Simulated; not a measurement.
Polarisabilities and homonuclear dispersion coefficients (atomic units). Code: a radial shooting solver on a logarithmic mesh with Libxc functionals. Model: scalar-relativistic Kohn-Sham, PBE, spin-polarised, spherical densities, finite nucleus; open shells are filled with parallel spins first; Fermi nuclear charge, rms radius of each element as measured or else 0.836 A^(1/3) + 0.57 fm. Response by self-consistent Sternheimer equations with the Hartree and adiabatic LDA kernel, the relativistic mass of each level held fixed and spin-orbit coupling left out. "Uncoupled" leaves out the induced potential. Quadrupole and octupole values are given only where no p, d or f shell is open.

Si: configuration [Ne] 3s2 3p2; alpha1 (bohr^3) 41.86; alpha1, uncoupled 61.74; C6 340.1; recommended alpha1 37.3 +/- 0.7
Si+: configuration [Ne] 3s2 3p1; alpha1 (bohr^3) 18.90; alpha1, uncoupled 31.08; C6 99.13
Si2+: configuration [Ne] 3s2; alpha1 (bohr^3) 11.28; alpha1, uncoupled 19.17; alpha2 (bohr^5) 35.80; alpha3 (bohr^7) 183.4; C6 38.19; C8 762.6
Si3+: configuration [Ne] 3s1; alpha1 (bohr^3) 6.599; alpha1, uncoupled 7.800; alpha2 (bohr^5) 12.86; alpha3 (bohr^7) 48.75; C6 12.06; C8 158.3
Si4+: configuration [Ne]; alpha1 (bohr^3) 0.1711; alpha1, uncoupled 0.1913; alpha2 (bohr^5) 0.1126; alpha3 (bohr^7) 0.1246; C6 0.1274; C8 0.4324
Si5+: configuration [He] 2s2 2p5; alpha1 (bohr^3) 0.1421; alpha1, uncoupled 0.1662; C6 0.08119
Si6+: configuration [He] 2s2 2p4; alpha1 (bohr^3) 0.1293; alpha1, uncoupled 0.1589; C6 0.05494

Recommended values: Schwerdtfeger and Nagle, table of static dipole polarisabilities (2023 update), measured or computed.

Cost: 7 timed runs behind this took 0.27 to 0.48 s of wall time each (median 0.34 s), on one thread (processor not recorded).
